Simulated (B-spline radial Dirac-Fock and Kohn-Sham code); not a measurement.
# Magnetic form factor of the 4f shell of Cf⁴²⁺

System: the Cf⁴²⁺ ion, configuration [Kr] 4d10 4f10.

Model: Dirac-Fock orbitals of the configuration average with a finite nucleus. Program: an atomic code on a B-spline grid. ⟨j_K⟩ is the integral of the 4f radial density with the spherical Bessel function j_K(4πsr), s = sin θ/λ.

Hund's rules give S = 2, L = 6, J = 8 for 4f10, so g = 1.250, and the dipole approximation is F = ⟨j0⟩ + C₂⟨j2⟩ with C₂ = (2 − g)/g = 0.600.

| s (Å⁻¹) | ⟨j0⟩ | ⟨j2⟩ | ⟨j4⟩ | ⟨j6⟩ | F (dipole) |
| --- | --- | --- | --- | --- | --- |
| 0 | 1.0000 | 0.0000 | 0.0000 | 0.0000 | 1.0000 |
| 0.05 | 0.9982 | 0.0007 | 0.0000 | 0.0000 | 0.9986 |
| 0.06 | 0.9974 | 0.0010 | 0.0000 | 0.0000 | 0.9981 |
| 0.08 | 0.9955 | 0.0018 | 0.0000 | 0.0000 | 0.9965 |
| 0.1 | 0.9929 | 0.0028 | 0.0000 | 0.0000 | 0.9946 |
| 0.12 | 0.9898 | 0.0041 | 0.0000 | 0.0000 | 0.9922 |
| 0.15 | 0.9841 | 0.0063 | 0.0000 | 0.0000 | 0.9879 |
| 0.19 | 0.9746 | 0.0101 | 0.0000 | 0.0000 | 0.9807 |
| 0.24 | 0.9598 | 0.0159 | 0.0001 | 0.0000 | 0.9694 |
| 0.3 | 0.9379 | 0.0245 | 0.0002 | 0.0000 | 0.9526 |
| 0.38 | 0.9022 | 0.0383 | 0.0006 | 0.0000 | 0.9252 |
| 0.47 | 0.8542 | 0.0564 | 0.0014 | 0.0000 | 0.8881 |
| 0.59 | 0.7797 | 0.0836 | 0.0032 | 0.0001 | 0.8299 |
| 0.74 | 0.6752 | 0.1196 | 0.0073 | 0.0003 | 0.7470 |
| 0.92 | 0.5427 | 0.1607 | 0.0153 | 0.0009 | 0.6392 |
| 1.16 | 0.3728 | 0.2035 | 0.0312 | 0.0030 | 0.4950 |
| 1.45 | 0.2020 | 0.2283 | 0.0560 | 0.0082 | 0.3390 |

Radial moments of the shell: ⟨r²⟩ = 0.09652, ⟨r⁴⟩ = 0.01505, ⟨r⁶⟩ = 0.003471 in powers of bohr.

Values without a named source are computed, but for edge energies of neutral atoms, which are taken from tables.
